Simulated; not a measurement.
spiropentane (C5H8), singlet, geometry from GFN2-xTB. Base run: the program with HF/cc-pVDZ.

Input for the program:
Input:
```yaml
crystal:
  periodic: [false, false, false]
  atoms:
    - {symbol: C, position_ang: [-0.00000000, 0.00000000, -0.00000000]}
    - {symbol: C, position_ang: [-0.00182361, 0.75712103, 1.26951912]}
    - {symbol: C, position_ang: [-0.00724090, -0.75692178, 1.26961859]}
    - {symbol: C, position_ang: [0.76154884, -0.00280807, -1.26686616]}
    - {symbol: C, position_ang: [-0.75248433, 0.00260883, -1.27227155]}
    - {symbol: H, position_ang: [-0.90565533, 1.26977259, 1.56649558]}
    - {symbol: H, position_ang: [0.90350969, 1.26329978, 1.57295465]}
    - {symbol: H, position_ang: [-0.91471785, -1.26305341, 1.56666197]}
    - {symbol: H, position_ang: [0.89444717, -1.26952623, 1.57312105]}
    - {symbol: H, position_ang: [1.26877238, -0.90924239, -1.56522757]}
    - {symbol: H, position_ang: [1.27524566, 0.89993416, -1.56534643]}
    - {symbol: H, position_ang: [-1.26403750, -0.90018052, -1.57427020]}
    - {symbol: H, position_ang: [-1.25756421, 0.90899603, -1.57438905]}
basis:
  gaussian:
    orbitals: cc-pVDZ
hamiltonian:
  xc: hf
```

Variants of this job, named by their change:

| change | ΔE vs base (µEh) |
|---|---|
| base | 0.0 |
| forces = on | -0.6 |
| lower_state_search = light | 0.0 |
| lower_state_search = full | 0.0 |
| nuclear_model = gaussian | 16.7 |
| fitting.mean_field = def2-universal-JKFIT | 17.0 |
| point_charge = charge:1.0 position_ang:-1.3313, -3.0522, -4.0076 | -3784 |
| fitting.mean_field = cc-pVTZ-JKFIT | -1.3 |
| lower_state_search = off | 0.0 |
| accuracy = high | -2.2 |
| point_charge = charge:0.5 position_ang:-1.6278, 4.1654, 2.6738 | -763 |
